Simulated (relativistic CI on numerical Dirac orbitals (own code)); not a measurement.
# Pa75+: sensitivity of the levels to the model

Base calculation: Dirac-Coulomb-Breit CI, separate exchange-only KLI orbitals for each configuration, a model potential for QED, unscaled Slater integrals.

CI space (outside the closed core [Ne]): 3s²3p⁴, 3s²3p³3d, 3s3p⁵, 3p⁶, 3s3p⁴3d, 3s3p³3d², 3p⁵3d, 3s²3p²3d4p, 3s²3p³4s, 3s3p³3d4s, 3p⁵4s, 3s²3p³4p, 3p⁵4p, 3s²3p³4d, 3s²3p³4f, 3s3p⁴4s, 3p⁴3d4p, 3s3p⁴4p, 3s3p⁴4d, 3s3p⁴4f, 3s²3p³5s, 3s²3p²4s4p, 3s²3p³5p, 3s²3p³5d, 3s²3p³5f, 3s²3p³5g, 3s3p³4s², 3s3p⁴5s, 3s²3p²3d², 3s²3p3d³, 3s3p²3d³, 3s²3p3d²4s, 3s²3p3d²4p, 3s²3p3d²4d, 3p⁴3d², 3p³3d³, 3p³3d²4s, 3p³3d²4p, 3p³3d²4d, 3s²3p²3d4s, 3s3p²3d²4s, 3s²3p3d4s², 3s²3p3d4s4p, 3s²3p3d4s4d, 3p⁴3d4s, 3p³3d4s², 3p³3d4s4p, 3p³3d4s4d, 3s²3p²4s², 3s3p²3d4s², 3s²3p4s²4p, 3s²3p4s²4d, 3s²3p²4p², 3s²3p3d4p², 3s3p²3d4p², 3s²3p4s4p², 3s²3p4p³, 3s²3p4p²4d, 3s3p³4s4p, 3s3p²3d4s4p, 3s3p²4s²4p, 3s3p²4s4p², 3s3p²4s4p4d. Double excitations out of closed p, d and f shells are left out; levels of such configurations are missing from the list, as are those of other unlisted configurations, and high levels can miss mixing partners. These lack a partner that the ground configuration has and come out too high: 3s²3p³4f, 3s3p⁴4p, 3s3p⁴4d, 3s3p⁴4f, 3s²3p³5s.

The lowest level and the first level of each name with at least 55 % of one term (blank where a level has no safe partner in the second run):

```json
{"Level": "3s²3p⁴ ³P2", "Base (eV)": "0.00", "Shift (eV)": "0.00"}
{"Level": "3s²3p⁴ ¹S0", "Base (eV)": "26.29", "Shift (eV)": "-2.38"}
{"Level": "3s²3p³3d ³P°0", "Base (eV)": "319.29", "Shift (eV)": "+0.23"}
{"Level": "3s²3p²3d² ³P0", "Base (eV)": "662.33", "Shift (eV)": "-0.56"}
{"Level": "3s²3p⁴ ³P1", "Base (eV)": "967.31", "Shift (eV)": "+1.01"}
{"Level": "3s²3p⁴ ¹D2", "Base (eV)": "978.95", "Shift (eV)": "-0.22"}
{"Level": "3s3p⁵ ³P°2", "Base (eV)": "1225.69", "Shift (eV)": "+4.20"}
{"Level": "3s²3p³3d ³G°5", "Base (eV)": "1488.42", "Shift (eV)": "+0.69"}
{"Level": "3s²3p³3d ¹S°0", "Base (eV)": "1494.52", "Shift (eV)": "+0.62"}
{"Level": "3s3p⁴3d ³P0", "Base (eV)": "1565.29", "Shift (eV)": "+1.89"}
```

At this charge energies of transitions that change n are usually good to better than 1 %, and those within a shell (Δn = 0) to a few per cent.

Q: One thing was changed in a second run, which moved the levels as shown. Which?
A. valence Slater integrals scaled by 0.9
B. configuration mixing switched off
C. QED terms removed
D. Breit term removed

A: A. Valence Slater integrals scaled by 0.9. Scaling acts on the splittings between terms and on the mixing, and leaves the fine structure of pure LS terms nearly alone; in jj coupling it moves the levels of one term differently.

LS names give the leading component of a level, which can be under half, so a name can repeat, a term be missing and a line seem to break the LS rules.

Two timed runs behind this needed 17 s of wall time each, on one thread of Arm Neoverse V1. The hosts were shared, so the times are rough.
